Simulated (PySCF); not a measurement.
Am⁵⁷⁺: ionisation energy

Am⁵⁷⁺ [Kr] 4d2 [4d3/2^2, M_J = 2] → Am⁵⁸⁺ [Kr] 4d1 [4d3/2^1, M_J = 3/2], as a difference of total energies. All numbers are calculated (PySCF 2.14, the two-component X2C-1e Hamiltonian, in an uncontracted even-tempered set (16 s from 9.6 bohr⁻², ratio 2.8; 14 p from 12 bohr⁻², ratio 2.8; 9 d from 12 bohr⁻², ratio 2.8; 3 f from 45 bohr⁻², ratio 3)). Correlated levels: [Ar] 3d10 frozen; the 90 highest virtual spinors dropped. "Screened" scales the spin-orbit matrix elements by Boettger's factors to mimic the two-electron term; Breit and QED terms are absent.

| method | ionisation energy (eV) |
| --- | --- |
| GHF (spin-free) | 3524.2 |
| GMP2 (spin-free) | 3523.9 |
| GHF (screened spin-orbit) | 3563.8 |
| GMP2 (screened spin-orbit) | 3563.8 |

Breit and QED terms and the two-electron picture change are absent.

The spin-free rows relax to the high-spin LS determinant and lack the spin-orbit shift.

The labels give the starting determinants; with spin-orbit coupling the two ends relaxed to ⟨J²⟩ = 6.00, ⟨L²⟩ = 10.23, ⟨S²⟩ = 1.72 and ⟨J²⟩ = 3.75, ⟨L²⟩ = 6.26, ⟨S²⟩ = 1.01.

For comparison: 3563 ± 6 eV (theoretical estimate listed by NIST; NIST Atomic Spectra Database, ionization energies).
